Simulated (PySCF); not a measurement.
PySCF job for C3H3F3, SMILES F[C@@H]1C(F)(F)C1, PBE/def2-TZVP. Geometry: PBE0-D3(BJ)/def2-SVP. The structure was generated by enumeration; whether it is a known compound was not checked.

```python
import numpy as np
from pyscf import gto, scf, dft, lo
from pyscf.data import radii
from pyscf.prop.polarizability import rks as pol

mol = gto.M(
    atom='''
    F     1.69804384   -0.08169127   -0.87339556
    C     0.95449233    0.21284528    0.21024206
    C    -0.08931812    1.30891711    0.08137634
    C    -0.48862773   -0.11585671    0.18667592
    F    -0.99577939   -0.72661914   -0.88233661
    F    -1.07100071   -0.55580333    1.30624306
    H     1.49760043    0.11329691    1.15656123
    H    -0.25230621    1.97497503    0.93214782
    H    -0.18594654    1.75331768   -0.91307302
    ''',
    basis='def2-TZVP',
    charge=0,
    spin=0,
    max_memory=1600,
    verbose=4,
)
mf = dft.RKS(mol, xc='pbe').density_fit(auxbasis='def2-universal-jkfit')
mf.grids.level = 3
mf.conv_tol = 1e-10
mf.max_cycle = 100
mf.kernel()
mf.analyze()

dm = mf.make_rdm1()
dma, dmb = (dm[0], dm[1]) if dm.ndim == 3 else (dm / 2, dm / 2)
S, Zs, sl = mol.intor('int1e_ovlp'), mol.atom_charges(), mol.aoslice_by_atom()[:, 2:]
def atom_sum(d, blocks=sl):
    return np.array([d[p0:p1].sum() for p0, p1 in blocks])
pop = {'Mulliken': (atom_sum(np.diag(dma @ S)), atom_sum(np.diag(dmb @ S)))}
for name, c in (('lowdin', lo.orth_ao(mol, 'lowdin', pre_orth_ao=None)), ('meta_lowdin', lo.orth_ao(mol, 'meta_lowdin'))):
    c = S @ c
    pop[name] = (atom_sum(np.diag(c.T @ dma @ c)), atom_sum(np.diag(c.T @ dmb @ c)))
orbo = mf.mo_coeff[:, mf.mo_occ > 0]
c = S @ lo.vec_lowdin(lo.iao.iao(mol, orbo), S)
ref = lo.iao.reference_mol(mol).aoslice_by_atom()[:, 2:]
pop['IAO'] = (atom_sum(np.diag(c.T @ dma @ c), ref), atom_sum(np.diag(c.T @ dmb @ c), ref))
for name, (a, b) in pop.items():
    print(name, 'charges', (Zs - a - b).round(4), 'spin', (a - b).round(4))
PS, RS = (dma + dmb) @ S, (dma - dmb) @ S
mayer = np.array([[(PS[a:b, c:d] * PS[c:d, a:b].T + RS[a:b, c:d] * RS[c:d, a:b].T).sum() for c, d in sl] for a, b in sl])
c = S @ lo.orth_ao(mol, 'lowdin', pre_orth_ao=None)
wa, wb = c.T @ dma @ c, c.T @ dmb @ c
wiberg = np.array([[2 * (wa[a:b, e:f]**2 + wb[a:b, e:f]**2).sum() for e, f in sl] for a, b in sl])
for i in range(mol.natm):
    for j in range(i):
        if max(mayer[i, j], wiberg[i, j]) > 0.1:
            print(f'bond order {mol.atom_symbol(j)}{j + 1}-{mol.atom_symbol(i)}{i + 1}: Mayer {mayer[i, j]:.3f}, Wiberg (Lowdin) {wiberg[i, j]:.3f}')
# multipoles about the centre of nuclear charge
Zn = np.array([gto.charge(mol.atom_pure_symbol(i)) for i in range(mol.natm)])
O = Zn @ mol.atom_coords() / Zn.sum()
R = mol.atom_coords() - O
with mol.with_common_orig(O):
    r, rr = mol.intor('int1e_r'), mol.intor('int1e_rr').reshape(3, 3, mol.nao, mol.nao)
dip = (Zs @ R - np.einsum('xij,ij->x', r, dma + dmb)) * 2.541746473
q2 = np.einsum('a,ax,ay->xy', Zs, R, R) - np.einsum('xyij,ij->xy', rr, dma + dmb)
quad = (1.5 * q2 - 0.5 * np.trace(q2) * np.eye(3)) * 1.3450342
print('dipole / D', dip.round(4), 'traceless quadrupole (Buckingham) / D A', quad.round(4))
# charges fitted to the electrostatic potential on shells of 1.4 to 2.0 van der Waals radii
rv = radii.VDW[Zn]
leb = dft.LebedevGrid.MakeAngularGrid(50)[:, :3]
pts = np.vstack([p for s in (1.4, 1.6, 1.8, 2.0) for i in range(mol.natm) for p in [mol.atom_coord(i) + s * rv[i] * leb]
                 for p in [p[(np.linalg.norm(p[:, None] - mol.atom_coords(), axis=2) >= s * rv - 1e-6).all(1)]]])
A = 1 / np.linalg.norm(pts[:, None] - mol.atom_coords(), axis=2)
V = A @ Zs - np.hstack([np.einsum('gij,ij->g', mol.intor('int1e_grids', grids=p), dma + dmb) for p in np.array_split(pts, 40)])
n = mol.natm
esp = np.linalg.solve(np.block([[A.T @ A, np.ones((n, 1))], [np.ones((1, n)), np.zeros((1, 1))]]), np.r_[A.T @ V, mol.charge])[:n]
print('ESP charges', esp.round(4))
p = pol.Polarizability(mf)
p.max_cycle_cphf = 60
try:
    alpha = p.polarizability()
except RuntimeError as err:
    print('polarisability failed:', err)
```

Output:

```
PySCF version 2.14.0

[INPUT] verbose = 4
[INPUT] num. atoms = 9
[INPUT] num. electrons = 48
[INPUT] charge = 0
[INPUT] spin (= nelec alpha-beta = 2S) = 0
[INPUT] symmetry False subgroup None
[INPUT] Mole.unit = angstrom
[INPUT] Symbol           X                Y                Z      unit          X                Y                Z       unit  Magmom
[INPUT]  1 F      1.698043840000  -0.081691270000  -0.873395560000 AA    3.208837805105  -0.154374127068  -1.650478406811 Bohr   0.0
[INPUT]  2 C      0.954492330000   0.212845280000   0.210242060000 AA    1.803729091698   0.402219286106   0.397299913264 Bohr   0.0
[INPUT]  3 C     -0.089318120000   1.308917110000   0.081376340000 AA   -0.168786784761   2.473494857657   0.153778995619 Bohr   0.0
[INPUT]  4 C     -0.488627730000  -0.115856710000   0.186675920000 AA   -0.923372586568  -0.218937451593   0.352766362851 Bohr   0.0
[INPUT]  5 F     -0.995779390000  -0.726619140000  -0.882336610000 AA   -1.881750327586  -1.373111171467  -1.667374542577 Bohr   0.0
[INPUT]  6 F     -1.071000710000  -0.555803330000   1.306243060000 AA   -2.023898021115  -1.050316072821   2.468441635514 Bohr   0.0
[INPUT]  7 H      1.497600430000   0.113296910000   1.156561230000 AA    2.830054656731   0.214100130659   2.185583970990 Bohr   0.0
[INPUT]  8 H     -0.252306210000   1.974975030000   0.932147820000 AA   -0.476789636427   3.732161909555   1.761504087410 Bohr   0.0
[INPUT]  9 H     -0.185946540000   1.753317680000  -0.913073020000 AA   -0.351388034410   3.313290224558  -1.725457939530 Bohr   0.0

nuclear repulsion = 252.932430607011
number of shells = 78
number of NR pGTOs = 300
number of NR cGTOs = 204
basis = def2-TZVP
ecp = {}


******** <class 'pyscf.df.df_jk.DFRKS'> ********
method = DFRKS
initial guess = minao
damping factor = 0
level_shift factor = 0
DIIS = <class 'pyscf.scf.diis.CDIIS'>
diis_start_cycle = 1
diis_space = 8
diis_damp = 0
SCF conv_tol = 1e-10
SCF conv_tol_grad = None
SCF max_cycles = 100
direct_scf = False
XC library pyscf.dft.libxc version 7.1.2
    S. Lehtola, C. Steigemann, M. J. T. Oliveira, and M. A. L. Marques,  SoftwareX 7, 1–5 (2018)
XC functionals = pbe
    J. P. Perdew, K. Burke, and M. Ernzerhof,  Phys. Rev. Lett. 77, 3865 (1996)
    J. P. Perdew, K. Burke, and M. Ernzerhof,  Phys. Rev. Lett. 78, 1396 (1997)
    J. P. Perdew, K. Burke, and M. Ernzerhof,  Phys. Rev. Lett. 77, 3865 (1996)
    J. P. Perdew, K. Burke, and M. Ernzerhof,  Phys. Rev. Lett. 78, 1396 (1997)
radial grids:
    Treutler-Ahlrichs [JCP 102, 346 (1995); DOI:10.1063/1.469408] (M4) radial grids

becke partition: Becke, JCP 88, 2547 (1988); DOI:10.1063/1.454033
pruning grids: <function nwchem_prune>
grids dens level: 3
symmetrized grids: False
atomic radii adjust function: <function treutler_atomic_radii_adjust>
small_rho_cutoff = 0
Set gradient conv threshold to 1e-05
Initial guess from minao.
tot grids = 114568
init E= -416.171872915618
  HOMO = -0.292979642770085  LUMO = -0.0255889616141296  gap/eV = 7.27607
cycle= 1 E= -415.251072436984  delta_E= 0.921  |g|= 0.785  |ddm|=  2.6
  HOMO = -0.209430791475721  LUMO = 0.00733309686919625  gap/eV = 5.89845
cycle= 2 E= -415.023837205922  delta_E= 0.227  |g|= 1.47  |ddm|= 1.93
  HOMO = -0.236849690824574  LUMO = 0.0046555228042493  gap/eV = 6.57169
cycle= 3 E= -415.342005494781  delta_E= -0.318  |g|= 0.146  |ddm|=  1.3
  HOMO = -0.252335391904122  LUMO = -0.00643688913925189  gap/eV = 6.69124
cycle= 4 E= -415.34584000426  delta_E= -0.00383  |g|= 0.0614  |ddm|= 0.178
  HOMO = -0.250830965852217  LUMO = -0.00450314058352674  gap/eV = 6.70292
cycle= 5 E= -415.346576741852  delta_E= -0.000737  |g|= 0.0159  |ddm|= 0.0527
  HOMO = -0.24918115453972  LUMO = -0.00349214751913962  gap/eV = 6.68554
cycle= 6 E= -415.346624800086  delta_E= -4.81e-05  |g|= 0.00476  |ddm|= 0.0239
  HOMO = -0.249498408310696  LUMO = -0.00374906631510541  gap/eV = 6.68718
cycle= 7 E= -415.346628398388  delta_E= -3.6e-06  |g|= 0.00114  |ddm|= 0.00607
  HOMO = -0.249529173891805  LUMO = -0.00375473054644715  gap/eV = 6.68786
cycle= 8 E= -415.346628610262  delta_E= -2.12e-07  |g|= 0.00033  |ddm|= 0.00127
  HOMO = -0.249511786456029  LUMO = -0.00374496716393935  gap/eV = 6.68766
cycle= 9 E= -415.346628627348  delta_E= -1.71e-08  |g|= 8.23e-05  |ddm|= 0.000314
  HOMO = -0.249513024479164  LUMO = -0.00374611938424252  gap/eV = 6.68766
cycle= 10 E= -415.346628628326  delta_E= -9.78e-10  |g|= 3.95e-05  |ddm|= 0.000103
  HOMO = -0.249514553315919  LUMO = -0.00374699723874627  gap/eV = 6.68768
cycle= 11 E= -415.346628628492  delta_E= -1.66e-10  |g|= 2.03e-05  |ddm|= 4.95e-05
  HOMO = -0.249513857799585  LUMO = -0.00374670134783983  gap/eV = 6.68766
cycle= 12 E= -415.34662862856  delta_E= -6.74e-11  |g|= 7.26e-07  |ddm|= 2.14e-05
  HOMO = -0.249513885829881  LUMO = -0.00374670350510442  gap/eV = 6.68767
Extra cycle  E= -415.346628628559  delta_E= 6.82e-13  |g|= 7.39e-07  |ddm|= 1.84e-06
converged SCF energy = -415.346628628559
**** SCF Summaries ****
[...]
pop of  0 F 4f+1          0.00012
pop of  0 F 4f+2          0.00006
pop of  0 F 4f+3          0.00001
pop of  1 C 1s            1.99986
pop of  1 C 2s            0.94647
pop of  1 C 3s            0.00579
pop of  1 C 4s            0.00108
pop of  1 C 5s            0.00015
pop of  1 C 2px           0.89375
pop of  1 C 2py           1.09710
pop of  1 C 2pz           0.88037
pop of  1 C 3px           0.00897
pop of  1 C 3py           0.00372
pop of  1 C 3pz           0.00899
pop of  1 C 4px           0.00070
pop of  1 C 4py           0.00026
pop of  1 C 4pz           0.00070
pop of  1 C 3dxy          0.00272
pop of  1 C 3dyz          0.00222
pop of  1 C 3dz^2         0.00486
pop of  1 C 3dxz          0.00155
pop of  1 C 3dx2-y2       0.00277
pop of  1 C 4dxy          0.00018
pop of  1 C 4dyz          0.00025
pop of  1 C 4dz^2         0.00019
pop of  1 C 4dxz          0.00080
pop of  1 C 4dx2-y2       0.00019
pop of  1 C 4f-3          0.00039
pop of  1 C 4f-2          0.00022
pop of  1 C 4f-1          0.00016
pop of  1 C 4f+0          0.00024
pop of  1 C 4f+1          0.00127
pop of  1 C 4f+2          0.00046
pop of  1 C 4f+3          0.00031
pop of  2 C 1s            1.99985
pop of  2 C 2s            1.01542
pop of  2 C 3s            0.00301
pop of  2 C 4s            0.00180
pop of  2 C 5s            0.00015
pop of  2 C 2px           1.12317
pop of  2 C 2py           0.98144
pop of  2 C 2pz           1.15472
pop of  2 C 3px           0.00240
pop of  2 C 3py           0.00579
pop of  2 C 3pz           0.00420
pop of  2 C 4px           0.00038
pop of  2 C 4py           0.00064
pop of  2 C 4pz           0.00065
pop of  2 C 3dxy          0.00147
pop of  2 C 3dyz          0.00076
pop of  2 C 3dz^2         0.00299
pop of  2 C 3dxz          0.00050
pop of  2 C 3dx2-y2       0.00225
pop of  2 C 4dxy          0.00025
pop of  2 C 4dyz          0.00059
pop of  2 C 4dz^2         0.00033
pop of  2 C 4dxz          0.00035
pop of  2 C 4dx2-y2       0.00021
pop of  2 C 4f-3          0.00026
pop of  2 C 4f-2          0.00015
pop of  2 C 4f-1          0.00139
pop of  2 C 4f+0          0.00016
pop of  2 C 4f+1          0.00010
pop of  2 C 4f+2          0.00047
pop of  2 C 4f+3          0.00029
pop of  3 C 1s            1.99987
pop of  3 C 2s            0.84684
pop of  3 C 3s            0.00921
pop of  3 C 4s            0.00066
pop of  3 C 5s            0.00017
pop of  3 C 2px           0.95505
pop of  3 C 2py           0.96068
pop of  3 C 2pz           0.65914
pop of  3 C 3px           0.00960
pop of  3 C 3py           0.00882
pop of  3 C 3pz           0.01377
pop of  3 C 4px           0.00052
pop of  3 C 4py           0.00025
pop of  3 C 4pz           0.00069
pop of  3 C 3dxy          0.00315
pop of  3 C 3dyz          0.00305
pop of  3 C 3dz^2         0.00593
pop of  3 C 3dxz          0.00304
pop of  3 C 3dx2-y2       0.00411
pop of  3 C 4dxy          0.00022
pop of  3 C 4dyz          0.00056
pop of  3 C 4dz^2         0.00031
pop of  3 C 4dxz          0.00072
pop of  3 C 4dx2-y2       0.00019
pop of  3 C 4f-3          0.00047
pop of  3 C 4f-2          0.00045
pop of  3 C 4f-1          0.00066
pop of  3 C 4f+0          0.00048
pop of  3 C 4f+1          0.00073
pop of  3 C 4f+2          0.00027
pop of  3 C 4f+3          0.00045
pop of  4 F 1s            1.99995
pop of  4 F 2s            1.82985
pop of  4 F 3s            0.00485
pop of  4 F 4s            0.00071
pop of  4 F 5s            0.00004
pop of  4 F 2px           1.87125
pop of  4 F 2py           1.84725
pop of  4 F 2pz           1.67577
pop of  4 F 3px           0.00347
pop of  4 F 3py           0.00283
pop of  4 F 3pz           0.00254
pop of  4 F 4px           0.00012
pop of  4 F 4py           0.00011
pop of  4 F 4pz           0.00020
pop of  4 F 3dxy          0.00086
pop of  4 F 3dyz          0.00230
pop of  4 F 3dz^2         0.00209
pop of  4 F 3dxz          0.00188
pop of  4 F 3dx2-y2       0.00062
pop of  4 F 4dxy          0.00011
pop of  4 F 4dyz          0.00026
pop of  4 F 4dz^2         0.00026
pop of  4 F 4dxz          0.00020
pop of  4 F 4dx2-y2       0.00006
pop of  4 F 4f-3          0.00001
pop of  4 F 4f-2          0.00009
pop of  4 F 4f-1          0.00011
pop of  4 F 4f+0          0.00005
pop of  4 F 4f+1          0.00008
pop of  4 F 4f+2          0.00005
pop of  4 F 4f+3          0.00001
pop of  5 F 1s            1.99995
pop of  5 F 2s            1.83228
pop of  5 F 3s            0.00484
pop of  5 F 4s            0.00078
pop of  5 F 5s            0.00004
pop of  5 F 2px           1.85489
pop of  5 F 2py           1.89265
pop of  5 F 2pz           1.65453
pop of  5 F 3px           0.00293
pop of  5 F 3py           0.00306
pop of  5 F 3pz           0.00227
pop of  5 F 4px           0.00012
pop of  5 F 4py           0.00010
pop of  5 F 4pz           0.00020
pop of  5 F 3dxy          0.00070
pop of  5 F 3dyz          0.00170
pop of  5 F 3dz^2         0.00234
pop of  5 F 3dxz          0.00226
pop of  5 F 3dx2-y2       0.00054
pop of  5 F 4dxy          0.00010
pop of  5 F 4dyz          0.00018
pop of  5 F 4dz^2         0.00029
pop of  5 F 4dxz          0.00025
pop of  5 F 4dx2-y2       0.00006
pop of  5 F 4f-3          0.00001
pop of  5 F 4f-2          0.00007
pop of  5 F 4f-1          0.00008
pop of  5 F 4f+0          0.00006
pop of  5 F 4f+1          0.00012
pop of  5 F 4f+2          0.00004
pop of  5 F 4f+3          0.00001
pop of  6 H 1s            0.85915
pop of  6 H 2s            0.00586
pop of  6 H 3s            0.00324
pop of  6 H 2px           0.00061
pop of  6 H 2py           0.00023
pop of  6 H 2pz           0.00062
pop of  7 H 1s            0.84312
pop of  7 H 2s            0.00514
pop of  7 H 3s            0.00284
pop of  7 H 2px           0.00017
pop of  7 H 2py           0.00039
pop of  7 H 2pz           0.00042
pop of  8 H 1s            0.83605
pop of  8 H 2s            0.00567
pop of  8 H 3s            0.00299
pop of  8 H 2px           0.00015
pop of  8 H 2py           0.00032
pop of  8 H 2pz           0.00052
 [note: PySCF takes these on meta-Lowdin orbitals]
 ** Mulliken atomic charges  **
charge of    0F =     -0.26417
charge of    1C =      0.13331
charge of    2C =     -0.30613
charge of    3C =      0.50994
charge of    4F =     -0.24799
charge of    5F =     -0.25747
charge of    6H =      0.13028
charge of    7H =      0.14793
charge of    8H =      0.15430
Dipole moment(X, Y, Z, Debye):  0.43012,  1.70910,  0.96744
Mulliken charges [-0.1661  0.0165 -0.2705  0.3413 -0.1438 -0.1504  0.105   0.1297  0.1384] spin [0. 0. 0. 0. 0. 0. 0. 0. 0.]
lowdin charges [ 0.1808 -0.3198 -0.1819 -0.5673  0.2306  0.2169  0.14    0.1464  0.1543] spin [0. 0. 0. 0. 0. 0. 0. 0. 0.]
meta_lowdin charges [-0.2642  0.1333 -0.3061  0.5099 -0.248  -0.2575  0.1303  0.1479  0.1543] spin [0. 0. 0. 0. 0. 0. 0. 0. 0.]
IAO charges [-0.2753  0.1133 -0.3668  0.5331 -0.2581 -0.2685  0.1594  0.1779  0.185 ] spin [0. 0. 0. 0. 0. 0. 0. 0. 0.]
bond order F1-C2: Mayer 1.109, Wiberg (Lowdin) 1.745
bond order F1-C3: Mayer -0.004, Wiberg (Lowdin) 0.101
bond order C2-C3: Mayer 0.915, Wiberg (Lowdin) 1.223
bond order C2-C4: Mayer 0.947, Wiberg (Lowdin) 1.199
bond order C3-C4: Mayer 0.970, Wiberg (Lowdin) 1.247
bond order C2-F5: Mayer -0.004, Wiberg (Lowdin) 0.101
bond order C3-F5: Mayer -0.004, Wiberg (Lowdin) 0.103
bond order C4-F5: Mayer 1.168, Wiberg (Lowdin) 1.777
bond order C2-F6: Mayer 0.006, Wiberg (Lowdin) 0.101
bond order C3-F6: Mayer -0.006, Wiberg (Lowdin) 0.101
bond order C4-F6: Mayer 1.139, Wiberg (Lowdin) 1.763
bond order C2-H7: Mayer 0.951, Wiberg (Lowdin) 0.844
bond order C3-H8: Mayer 0.913, Wiberg (Lowdin) 0.856
bond order C3-H9: Mayer 0.927, Wiberg (Lowdin) 0.845
dipole / D [0.4301 1.7091 0.9674] traceless quadrupole (Buckingham) / D A [[-2.6786 -1.5039  3.7564]
 [-1.5039  2.7743  0.0409]
 [ 3.7564  0.0409 -0.0958]]
ESP charges [-0.1473  0.0107 -0.4233  0.3631 -0.1496 -0.1804  0.14    0.1808  0.2059]
Isotropic polarizability 36.6352048202
Polarizability anisotropy 1.09081438239
```

Self-consistency was reached. The polarizabilities are in bohr³. The anisotropy that PySCF prints uses only the diagonal elements of the tensor in the input frame. The off-diagonal elements are not small here (xy −0.37, xz −0.67, yz 0.06 bohr³), so the true, rotation-invariant anisotropy is larger than the printed 1.09.
